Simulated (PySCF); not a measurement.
**Spin–spin couplings to the heavy atom in `InChI=1S/C6H11Br/c7-6-4-2-1-3-5-6/h6H,1-5H2`**

Geometry:
| atom | x (Å) | y (Å) | z (Å) |
| --- | --- | --- | --- |
| Br1 | 1.394 | 1.267 | 1.272 |
| C2 | 0.945 | 0.612 | -0.538 |
| C3 | -0.321 | 1.292 | -1.038 |
| C4 | -1.574 | 0.809 | -0.317 |
| C5 | -1.691 | -0.711 | -0.359 |
| C6 | -0.438 | -1.381 | 0.197 |
| C7 | 0.816 | -0.903 | -0.526 |
| H8 | 1.814 | 0.924 | -1.133 |
| H9 | -0.216 | 2.385 | -0.968 |
| H10 | -0.401 | 1.051 | -2.115 |
| H11 | -1.536 | 1.148 | 0.732 |
| H12 | -2.464 | 1.279 | -0.768 |
| H13 | -2.581 | -1.043 | 0.199 |
| H14 | -1.844 | -1.036 | -1.405 |
| H15 | -0.341 | -1.148 | 1.271 |
| H16 | -0.516 | -2.477 | 0.120 |
| H17 | 1.722 | -1.356 | -0.095 |
| H18 | 0.775 | -1.222 | -1.584 |

Calculated values (PySCF integrals, density fitting): indirect couplings, PBE/pcJ-1 (dyall-v2z on Br), no solvent, finite nuclei, PBE0-D3(BJ)/def2-SVP geometry.

Non-relativistic values:
```csv
coupling,atoms,J (Hz)
"1J(79Br,13C)",Br1 – C2,-69.5
"2J(79Br,13C)",Br1 – C3/C7,4.7
"2J(79Br,1H)",Br1 – H8,23.0
"3J(79Br,13C)",Br1 – C4/C6,1.5
"3J(79Br,1H)",Br1 – H9/H17,5.7
"3J(79Br,1H)",Br1 – H10/H18,17.1
"5J(79Br,1H)",Br1 – H14,1.8
```

**Question.** What do two-component X2C with spin–orbit coupling give?

**Answer.** 
| coupling | atoms | with spin–orbit (Hz) |
| --- | --- | --- |
| 1J(79Br,13C) | Br1 – C2 | -70.0 |
| 2J(79Br,13C) | Br1 – C3/C7 | 3.8 |
| 2J(79Br,1H) | Br1 – H8 | 24.2 |
| 3J(79Br,13C) | Br1 – C4/C6 | 1.4 |
| 3J(79Br,1H) | Br1 – H9/H17 | 6.1 |
| 3J(79Br,1H) | Br1 – H10/H18 | 18.4 |
| 5J(79Br,1H) | Br1 – H14 | 1.9 |

The largest listed coupling, 1J(79Br,13C), ends at 1.01 times its non-relativistic value. Equivalent partners are averaged, as under fast rotation. Couplings to strongly quadrupolar nuclei (79Br) are seldom resolved in solution.

Of two timed runs behind this (PBE/pcJ-1 Br:dyall-v2z indirect spin-spin coupling; inputs of 18 atoms), the shorter took 42 s of wall time and the longer 81 s, on one thread of Arm Neoverse V2 or Intel Xeon Platinum 8488C. The hosts were shared, so the times are rough.
